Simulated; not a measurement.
Species: U47+. Configuration: [Kr] 4d9.

All-electron calculation, non-relativistic Kohn-Sham, LDA (Slater exchange, Perdew-Wang correlation), spin-unpolarised, spherical densities, point nucleus; relativity is left out, which matters for an element this heavy. Program: a radial shooting solver on a logarithmic mesh with Libxc functionals.

Energy parts (hartree):
| part | energy |
|---|---|
| total | -24193.9548 |
| kinetic | 24189.5971 |
| electron-nucleus | -53487.2789 |
| Hartree | 5436.8545 |
| exchange-correlation | -333.1275 |

Orbitals (lengths in bohr, moments of r in powers of bohr):
| orbital | occ. | eigenvalue (hartree) | <r^2> |
|---|---|---|---|
| 1s | 2 | -3769.706 | 0.0003612 |
| 2s | 2 | -720.3004 | 0.005545 |
| 2p | 6 | -699.6071 | 0.004070 |
| 3s | 2 | -239.6812 | 0.03269 |
| 3p | 6 | -229.8184 | 0.02977 |
| 3d | 10 | -211.4886 | 0.02248 |
| 4s | 2 | -109.2766 | 0.1273 |
| 4p | 6 | -104.7404 | 0.1250 |
| 4d | 9 | -96.54223 | 0.1171 |
| 5s | 0 | -62.30917 | 0.3689 |
| 5p | 0 | -60.09304 | 0.3725 |

The highest occupied level is 4d at -2627.0 eV. The density falls to 0.001 e/bohr^3 at r = 0.91 bohr. The electron density at the nucleus is 5.614e+05 e/bohr^3. Virial ratio -V/T = 2.00018.

Time and hardware: the run behind this took 0.09 s of wall time on one thread (processor not recorded).
